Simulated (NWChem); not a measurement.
```csv
,SMILES,formula,geometry optimised at
A,[NH2][Mo](=[O])(=[O])[OH],MoNH3O3,PBE0/def2-SVP
B,[Cl][Zr]([OH])([Cl])[OH],ZrH2O2Cl2,PBE0/def2-SVP
C,C#CB(Cl)Cl,C2HBCl2,PBE0/def2-SVP
D,[F][MoH3]([F])[F],MoH3F3,PBE0/def2-SVP
```

Q: Rank by dipole moment, lowest first, as NWChem gives it at M06-L/def2-SVP; def2 core potentials past Kr. Flexible species stand in one conformer each, which need not be the lowest.

A: D (0.60 D), C (1.59 D), A (2.65 D), B (4.18 D)
